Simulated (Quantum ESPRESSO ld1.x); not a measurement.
All-electron atom: Am II in [Rn] 5f5.5 6d1 7s1.5 (fractional occupations, a model configuration). Calculated with ld1.x of Quantum ESPRESSO 7.5: Dirac Kohn-Sham, LDA (Slater exchange, Perdew-Zunger correlation), spin-unpolarised, spherical densities, point nucleus; open shells fill j = l - 1/2 first.

Normalised radial functions P(r) = r R(r) (large component), r in bohr:

| r | 6s1/2 |
|---|---|
| 0.001593 | 0.0986 |
| 0.002194 | 0.1149 |
| 0.002998 | 0.1291 |
| 0.004128 | 0.1383 |
| 0.00564 | 0.1369 |
| 0.007767 | 0.1173 |
| 0.01061 | 0.0731 |
| 0.01461 | -0.0021 |
| 0.01996 | -0.0965 |
| 0.02749 | -0.1834 |
| 0.03756 | -0.2024 |
| 0.05172 | -0.0959 |
| 0.07066 | 0.1178 |
| 0.09731 | 0.2863 |
| 0.1329 | 0.1715 |
| 0.1831 | -0.2171 |
| 0.2501 | -0.3949 |
| 0.3444 | 0.0272 |
| 0.4705 | 0.5493 |
| 0.648 | 0.3097 |
| 0.8853 | -0.5435 |
| 1.219 | -1.0368 |
| 1.665 | -0.7963 |
| 2.294 | -0.3285 |
| 3.133 | -0.0755 |
| 4.315 | -0.0079 |
| 5.895 | -0.0003 |
| 8.118 | 0.0000 |
| 11.09 | 0.0000 |

6s1/2: eigenvalue -62.278 eV, 5 radial nodes at r = 0.0145, 0.0602, 0.155, 0.340, 0.731 bohr, <r> = 1.37 bohr, 90 % of the charge inside 1.94 bohr.

The calculation behind this needed 1.1 s (wall time) on one thread (processor not recorded).
